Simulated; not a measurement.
The numbers below are computed, except where a source is named.
Isoelectronic series with 14 electrons, each ion in its NIST ground configuration. Level of theory: Dirac Kohn-Sham, PBE, spin-unpolarised, spherical densities, point nucleus; open shells fill j = l - 1/2 first (a radial shooting solver on a logarithmic mesh with Libxc functionals). Total energies (hartree) and orbital eigenvalues (hartree) (* marks an orbital that is empty in some or all of the ions):

ion,configuration,E (hartree),3p3/2*,3p1/2,3s1/2,2p3/2
Si,[Ne] 3s2 3p2,-289.83876,-0.14914,-0.15030,-0.39678,-3.50225
Ti8+,[Ne] 3s2 3p2,-830.75013,-6.54916,-6.58439,-7.50668,-22.49171
Zn16+,[Ne] 3s2 3p2,-1665.33817,-20.27674,-20.46193,-22.06605,-57.72880
Sr24+,[Ne] 3s2 3p2,-2801.69745,-41.21529,-41.80681,-44.11708,-109.0756
Pd32+,[Ne] 3s2 3p2,-4251.81588,-69.41086,-70.87421,-73.92803,-176.6050
Xe40+,[Ne] 3s2 3p2,-6032.05227,-104.9503,-108.0456,-111.8946,-260.4485
Sm48+,[Ne] 3s2 3p2,-8164.2505,-147.9501,-153.8437,-158.5568,-360.7817
Yb56+,[Ne] 3s2 3p2,-10677.4906,-198.5547,-208.9710,-214.6392,-477.8208
Pt64+,[Ne] 3s2 3p2,-13610.8541,-256.9363,-274.3723,-281.1171,-611.8196
Rn72+,[Ne] 3s2 3p2,-17017.9649,-323.2953,-351.3385,-359.3242,-763.0667
Pu80+,[Ne] 3s2 3p2,-20974.8915,-397.8589,-441.6839,-451.1393,-931.8768
No88+,[Ne] 3s2 3p2,-25595.0376,-480.8785,-548.0747,-559.3329,-1118.574
Ds96+,[Ne] 3s2 3p2,-31060.5093,-572.6191,-674.7061,-688.2852,-1323.451

Time and hardware: 13 timed runs behind this took 0.05 to 0.06 s of wall time each (median 0.05 s), on one thread (processor not recorded).
